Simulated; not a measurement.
Saddle point of CH5BBrN, singlet (CH₅BBrN ([CH3][B]([NH2])[Br]) → CH₄BN ([CH3][B][NH]) + HBr; bonds formed: Br2–H4; bonds broken: B1–Br2, N3–H4), PBE0-D4/def2-TZVP structure:

```csv
atom,x (Å),y (Å),z (Å)
B1,-0.3461,0.2111,0.1108
Br2,0.5601,-2.6307,-0.5478
N3,-1.3685,-0.5763,0.2037
H4,-0.8326,-1.6309,-0.0842
C5,0.8570,1.1162,-0.0045
H6,-2.3441,-0.5045,0.4274
H7,1.2803,1.0403,-1.0084
H8,1.6187,0.8180,0.7190
H9,0.5752,2.1569,0.1841
```

Energies are electronic, without zero-point energy. Barriers and step energies count from the start structure reached by relaxing down the imaginary mode; all methods use the PBE0-D4 structures, on which another method's saddle can fall below an end. Program: an electronic-structure code. Basis: def2-TZVPP, with def2-QZVPP for the basis limit. Cores are frozen in the correlated methods. Filled d shells of the heavier atoms are correlated. The def2 sets are not built for correlating such inner shells, so the correlated values are less sure here. B3LYP uses VWN-RPA correlation. Extrapolation: Hartree–Fock as exp(−7.88 √X), correlation as X^−2.97.

```
      method  barrier (kcal/mol)  step energy (kcal/mol)
       SPW92               54.08                   50.49
      PBE-D4               53.82                   46.76
     BLYP-D4               51.05                   42.09
   r2SCAN-D4                   ?                   49.15
      B97M-V               57.35                   48.29
     PBE0-D4               58.11                   50.50
    B3LYP-D4                   ?                   45.65
  r2SCAN0-D4               58.66                   51.67
    BHLYP-D4               59.35                   49.87
CAM-B3LYP-D4               57.42                   47.21
     wB97X-V               60.36                   50.34
     wB97M-V               58.67                   48.73
      B2PLYP               57.40                   46.20
    PBE-QIDH               61.56                   52.05
  RPA on PBE                   ?                   47.67
          HF               61.93                   50.43
         MP2               61.34                   48.75
        CCSD               62.51                   49.10
     CCSD(T)               61.45                   48.29
```

(1) Fill in the withheld barriers. (To be estimated.)

The T1 diagnostic stays at or below 0.013. The end structure is not quite a true minimum (one mode of 30i cm⁻¹).

Results:

(1) By the calculation: RPA on PBE 62.32; r2SCAN-D4 55.63; B3LYP-D4 54.93 kcal/mol. Each is the energy of the saddle less that of the start structure, by the same method.

For comparison, the barrier by CCSD(T) at an estimated basis limit (MP2 extrapolated from triple and quadruple zeta, plus CCSD(T) − MP2 in triple zeta) is 60.53 kcal/mol.

Labels in which every atom is bracketed show which atoms are joined, not bond orders.

For scale, one of the runs: CCSD(T)/def2-TZVPP, 211 basis functions, launched by `dft run in.yaml --threads 4 --pin off --events-out ev --progress --plain --max-ram 9574MiB`. The run took 92 s on 4 CPU threads of an Arm Neoverse V1 (shared host), with 3.1 GiB of host memory at its peak.
